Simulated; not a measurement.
All-electron atom: Ra+ in [Rn] 7s1 (the NIST ground configuration).

Method: scalar-relativistic Kohn-Sham, PBEsol, spin-polarised, spherical densities, point nucleus; open shells are filled with parallel spins first (spin-orbit coupling, left out, can overturn this in heavy ions); hard spherical wall at 3 bohr; computed with a radial shooting solver on a logarithmic mesh with Libxc functionals.

Energy parts (Ry):
total: -49928.0575
kinetic: 57807.2231
electron-nucleus: -125769.9428
Hartree: 18896.9628
exchange-correlation: -862.3006

Orbitals (lengths in bohr, moments of r in powers of bohr; r(90%) holds 90 % of the orbital's charge):
| orbital | occ. | eigenvalue (Ry) | r(90%) | <r^2> |
|---|---|---|---|---|
| 1s up | 1 | -7657.994 | 0.0268 | 0.0002958 |
| 1s down | 1 | -7657.989 | 0.0268 | 0.0002958 |
| 2s up | 1 | -1406.385 | 0.0954 | 0.004448 |
| 2s down | 1 | -1406.382 | 0.0954 | 0.004448 |
| 2p up | 3 | -1184.356 | 0.0922 | 0.003897 |
| 2p down | 3 | -1184.353 | 0.0922 | 0.003897 |
| 3s up | 1 | -347.9531 | 0.232 | 0.02852 |
| 3s down | 1 | -347.9499 | 0.232 | 0.02852 |
| 3p up | 3 | -285.6151 | 0.241 | 0.03014 |
| 3p down | 3 | -285.6119 | 0.241 | 0.03014 |
| 3d up | 5 | -227.9360 | 0.226 | 0.02503 |
| 3d down | 5 | -227.9329 | 0.226 | 0.02503 |
| 4s up | 1 | -84.46729 | 0.492 | 0.1334 |
| 4s down | 1 | -84.46236 | 0.492 | 0.1334 |
| 4p up | 3 | -64.08454 | 0.533 | 0.1545 |
| 4p down | 3 | -64.07912 | 0.533 | 0.1545 |
| 4d up | 5 | -42.36356 | 0.570 | 0.1703 |
| 4d down | 5 | -42.35753 | 0.570 | 0.1703 |
| 4f up | 7 | -18.87922 | 0.606 | 0.1777 |
| 4f down | 7 | -18.87298 | 0.606 | 0.1777 |
| 5s up | 1 | -16.75819 | 1.04 | 0.6011 |
| 5s down | 1 | -16.74718 | 1.04 | 0.6008 |
| 5p up | 3 | -10.69997 | 1.19 | 0.7741 |
| 5p down | 3 | -10.68671 | 1.19 | 0.7733 |
| 5d up | 5 | -4.13185 | 1.49 | 1.164 |
| 5d down | 5 | -4.11286 | 1.49 | 1.162 |
| 6s up | 1 | -1.79949 | 2.20 | 2.777 |
| 6s down | 1 | -1.76972 | 2.19 | 2.766 |
| 6p up | 3 | -0.23808 | 2.35 | 3.322 |
| 6p down | 3 | -0.20232 | 2.34 | 3.303 |
| 6d up | 0 | 1.88905 | 2.47 | 3.800 |
| 6d down | 0 | 1.93929 | 2.47 | 3.778 |
| 7s up | 1 | 3.88157 | 2.59 | 3.907 |
| 7s down | 0 | 3.96282 | 2.59 | 3.907 |
| 7p up | 0 | 5.71520 | 2.61 | 3.804 |
| 7p down | 0 | 5.79083 | 2.61 | 3.818 |

The highest occupied level is 7s up at 52.811 eV. The configuration is held as typed, so some empty levels lie below it. The density falls to 0.001 e/bohr^3 at r = 2.91 bohr. The pressure on the wall is 1710 GPa. Summed over all electrons, <r^2> = 52.70 bohr^2, which gives a Langevin (diamagnetic) susceptibility term of -41.7 x 10^-6 cm^3/mol.

The calculation behind this took 0.25 s of wall time on one thread (processor not recorded).
